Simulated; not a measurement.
`[SiH3]O[CH2][SnH3]` + `C#CN` → `C#C[NH][SnH3]` + `CO[SiH3]`  (ligand exchange at the Sn–C bond)

Isolated molecules relaxed with PBE0-D4/def2-TZVP; ΔE leaves out vibrations. CBS: MP2 limit from def2 TZ/QZ plus the TZ coupled-cluster correction, frozen cores. This one scheme is used for every species. Functionals use def2-TZVPP. Elements past krypton have def2 core potentials. For Sn outer-core shells are correlated without core-valence functions, which leaves a few kJ/mol of doubt a bond. Each species was taken in one conformer, which may not be the lowest.

CCSD(T)/CBS gives -41.1 kJ/mol.

Another level gave -41.2 kJ/mol. Which?
A. LDA (SPW92)/def2-TZVPP
B. revPBE-D4/def2-TZVPP
C. HF/def2-TZVPP
D. r2SCAN-D4/def2-TZVPP

D. r2SCAN-D4 -41.2, HF/def2-TZVPP -55.9, revPBE-D4 -35.9, LDA (SPW92) -30.3 kJ/mol.

Largest T1 diagnostic among the species: 0.014.

Leaving LDA and LC-ωPBE aside and taking each functional with its dispersion term where it has one, the values, not all of them listed here, spread over 11.3 kJ/mol, from B97M-V to PBE-D4. LDA lies +5.4 kJ/mol from PBE without D4. In def2-TZVPP, CCSD(T) changes the Hartree–Fock value by +14.8 kJ/mol (the triples alone add +1.1 kJ/mol) and MP2 changes it by +11.8 kJ/mol. From BLYP to BHLYP (50 % exact exchange), in def2-TZVPP and without D4, ΔE moves by −6.1 kJ/mol.

CCSD(T)/CBS has its own doubt, a few kJ/mol and more with outer-core shells, so smaller differences from it don't rank the levels.

Wall-clock times of runs on species here (6 to 12 atoms): revPBE-D4/def2-TZVPP single point (4 runs), 0.5 to 2.7 s each; LC-wPBE/def2-TZVPP single point (2 runs), 2.1 to 3.4 s each; B97M-V/def2-TZVPP single point (4 runs), 1.4 to 12 s each; PBE0-D4/def2-TZVP vibrational analysis (4 runs), 15 s to 2.9 min each. They ran on 2 to 4 threads of Arm Neoverse V1 or Intel Xeon Platinum 8488C (where recorded). Some hosts were shared, and the program was a development build.
